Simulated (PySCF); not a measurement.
These 4 structures share the formula C2H11GeNSi. Computed with PBE0-D3(BJ)/def2-SVP geometry optimisation, gas phase in PySCF. Energies are electronic, without zero-point or thermal terms, for one conformer each. No frequencies were run at this level. Point groups hold within 0.08 Å.

Task: Order them by energy at this level, lowest first, and give relative energies in kcal/mol.
A. `[CH3:1][NH:2][SiH2:3][CH2:4][GeH3:5]` with C1–N2–Si3–C4 172°, N2–Si3–C4–Ge5 58°
B. `[CH3:1][SiH:2]([CH3:3])[NH:4][GeH3:5]` with C1–Si2–N4–Ge5 -146°
C. `[CH3:1][GeH2:2][CH2:3][SiH2:4][NH2:5]` with C1–Ge2–C3–Si4 50°, Ge2–C3–Si4–N5 42°, C3–Si4–N5–H 65° and -78°
D. `[CH3:1][CH2:2][SiH2:3][NH:4][GeH3:5]` with C1–C2–Si3–N4 180°, C2–Si3–N4–Ge5 -27°

Result: B (0.0), C (8.3), D (12.4), A (21.5).

| SMILES | E (Eh) | E rel (kcal/mol) | dipole (D) | point group | A, B, C (MHz) |
| --- | --- | --- | --- | --- | --- |
| C[SiH](C)[NH][GeH3] | -2503.13345 | 0.0 | 0.70 | C1 | 4990, 1086, 957.6 |
| [CH3][GeH2][CH2][SiH2]N | -2503.12018 | 8.3 | 0.87 | C1 | 3952, 1313, 1200 |
| CC[SiH2][NH][GeH3] | -2503.11376 | 12.4 | 0.57 | C1 | 5148, 987.9, 858.4 |
| CN[SiH2][CH2][GeH3] | -2503.09926 | 21.5 | 0.62 | C1 | 5048, 976.5, 862.4 |

Task: How do the relative energies change in single points at KT3/pcSseg-2 (no added dispersion term) on the same geometries?

Result: 
| SMILES | PBE0-D3(BJ)/def2-SVP (kcal/mol) | KT3/pcSseg-2 (kcal/mol) | shift |
| --- | --- | --- | --- |
| C[SiH](C)[NH][GeH3] | 0.0 | 0.0 | 0.0 |
| [CH3][GeH2][CH2][SiH2]N | 8.3 | 8.2 | -0.1 |
| CC[SiH2][NH][GeH3] | 12.4 | 13.7 | +1.3 |
| CN[SiH2][CH2][GeH3] | 21.5 | 23.2 | +1.7 |

Each column counts from its own lowest isomer. The order is unchanged; the largest shift is 1.7 kcal/mol.

Task: As an exercise, what shares would exp(−E/RT) give at 1000 K from these electronic energies alone (no entropy, no degeneracies)?

Result: RT = 1.987 kcal/mol: C[SiH](C)[NH][GeH3] 98.3 %, [CH3][GeH2][CH2][SiH2]N 1.5 %, CC[SiH2][NH][GeH3] 0.2 %, CN[SiH2][CH2][GeH3] under 0.1 %.

Wall-clock times with 16 atoms in the input: KT3/pcSseg-2 NMR shielding (4 runs), 76 s to 1.8 min each; PBE0-D3(BJ)/def2-SVP geometry optimisation (4 runs), 1.7 to 2.4 min each. They ran on one thread of Arm Neoverse V1 or Arm Neoverse V2. Each time covers all that its run computed. The hosts were shared with other jobs.
